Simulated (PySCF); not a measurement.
Al2(mu-H)2(Cl)4 (Al₂Cl₄H₂), SMILES [Cl][AlH][Cl].[Cl][AlH][Cl] (of the two monomers; the molecule is their bridged dimer), neutral, multiplicity 1.

Geometry: PBE0-D3(BJ)/def2-SVP. The isomer is the one that the SMILES or the coordinates give; other isomers of the formula were not compared.

Method: TDDFT-M06-2X/def2-SVPD (PySCF).

Vertical excitations.  State labels are in the subgroup D2h.

```tsv
state	symmetry	energy (eV)	λ (nm)	f	main pairs
S1	B2g	6.76	183	0.000	HOMO→LUMO 91 %
S2	B2u	7.05	176	0.019	HOMO−1→LUMO 86 %
S3	B1g	7.17	173	0.000	HOMO−3→LUMO 73 %, HOMO→LUMO+3 15 %
S4	B3g	7.23	171	0.000	HOMO−2→LUMO 80 %
S5	Au	7.26	171	0.000	HOMO−4→LUMO 83 %
S6	B1u	7.42	167	0.169	HOMO−5→LUMO 81 %
S7	B3u	7.51	165	0.044	HOMO−7→LUMO 50 %, HOMO→LUMO+1 37 %
S8	Ag	7.52	165	0.000	HOMO−6→LUMO 82 %
S9	B1g	7.73	160	0.000	HOMO→LUMO+3 77 %, HOMO−3→LUMO 13 %
S10	B1u	7.90	157	0.182	HOMO→LUMO+2 76 %, HOMO−1→LUMO+3 13 %
T1	B2g	6.43	193	0	HOMO→LUMO 86 %
T2	B2u	6.81	182	0	HOMO−1→LUMO 82 %
T3	B1g	6.94	179	0	HOMO−3→LUMO 69 %, HOMO→LUMO+3 17 %
T4	B3g	6.96	178	0	HOMO−2→LUMO 76 %
```
Triplets are in the Tamm–Dancoff approximation, which puts them higher than full response would, so one can lie above its singlet here.
